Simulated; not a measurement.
All-electron atom: Rn75+ in [Ne] 3s1.

Calculated with a radial shooting solver on a logarithmic mesh with Libxc functionals: scalar-relativistic Kohn-Sham, LB94 model potential, spin-polarised, spherical densities, finite nucleus; open shells are filled with parallel spins first (spin-orbit coupling, left out, can overturn this in heavy ions); Fermi nuclear charge, rms radius 5.6915 fm.

Energy parts (hartree):
part                   energy
kinetic            19060.4491
electron-nucleus  -35814.4057
Hartree             1053.9256
(The LB94 potential has no energy functional, so no total or exchange-correlation energy is given.)

Orbitals (lengths in bohr, moments of r in powers of bohr; <r^-3> diverges for s and p1/2):
orbital  occ.  eigenvalue (hartree)       <r^4>      <r^2>  <r^-3>
1s up       1             -3902.215   2.756e-07  0.0003138       -
1s down     1             -3901.903   2.756e-07  0.0003139       -
2s down     1             -917.6452  0.00003676   0.004619       -
2s up       1             -917.6292  0.00003665   0.004613       -
2p down     3             -818.8852  0.00003078   0.003964   37120
2p up       3             -818.8565  0.00003068   0.003958   37150
3s down     0             -380.4146   0.0009592    0.02559       -
3s up       1             -379.8181   0.0009652    0.02567       -
3p down     0             -351.8197   0.0009940    0.02563   10960
3p up       0             -351.2129    0.001001    0.02573   10900
4s down     0             -205.7401     0.01025    0.08640       -
4s up       0             -205.7283     0.01025    0.08642       -

The highest occupied level is 3s up at -10335.4 eV. The configuration is held as typed, so some empty levels lie below it. The density falls to 0.001 e/bohr^3 at r = 0.42 bohr. Summed over all electrons, <r^2> = 0.05930 bohr^2, which gives a Langevin (diamagnetic) susceptibility term of -0.047 x 10^-6 cm^3/mol.

The run behind this took 0.15 s (wall time) on one thread (processor not recorded).
